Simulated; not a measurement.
The astatine ion At31+, configuration [Kr] 4d10 4f8. All-electron calculation, Dirac Kohn-Sham, exchange-only PBE, spin-unpolarised, spherical densities, finite nucleus; open shells fill j = l - 1/2 first; Fermi nuclear charge, rms radius 5.5391 fm. Program: a radial shooting solver on a logarithmic mesh with Libxc functionals.

Radial electron density D(r) = 4 pi r^2 rho(r):

```
   r/bohr * D(r) (the largest magnitude, 161, reaches the edge; | marks zero)
 0.001773 |          *
 0.001999 |            *
 0.002254 |              *
 0.002541 |                *
 0.002865 |                   *
 0.003256 |                      *
 0.003672 |                        *
  0.00414 |                           *
 0.004668 |                              *
 0.005263 |                                 *
 0.005981 |                                    *
 0.006744 |                                      *
 0.007604 |                                        *
 0.008573 |                                          *
 0.009666 |                                          *
  0.01099 |                                          *
  0.01239 |                                         *
  0.01397 |                                        *
  0.01575 |                                       *
  0.01775 |                                      *
  0.02018 |                                     *
  0.02275 |                                      *
  0.02565 |                                       *
  0.02892 |                                          *
  0.03261 |                                              *
  0.03677 |                                                  *
  0.04179 |                                                     *
  0.04712 |                                                      *
  0.05312 |                                                     *
   0.0599 |                                                  *
  0.06753 |                                               *
  0.07676 |                                            *
  0.08654 |                                           *
  0.09758 |                                             *
     0.11 |                                                *
    0.124 |                                                  *
    0.141 |                                                  *
    0.159 |                                             *
   0.1792 |                                      *
   0.2021 |                               *
   0.2278 |                           *
    0.259 |                           *
    0.292 |                             *
   0.3292 |                              *
   0.3712 |                             *
   0.4185 |                        *
   0.4718 |                 *
   0.5363 |         *
   0.6046 |    *
   0.6817 | *
   0.7686 |*
   0.8667 *
    0.985 *
    1.111 *
    1.252 *
```

D(r) has 4 maxima, at r = 0.0101, 0.0471, 0.130, 0.329 bohr, and minima at 0.0202, 0.0838, 0.243 bohr, inside which lie 2.04, 11.02, 30.10 electrons.

The run behind this took 0.12 s of wall time on one thread (processor not recorded).
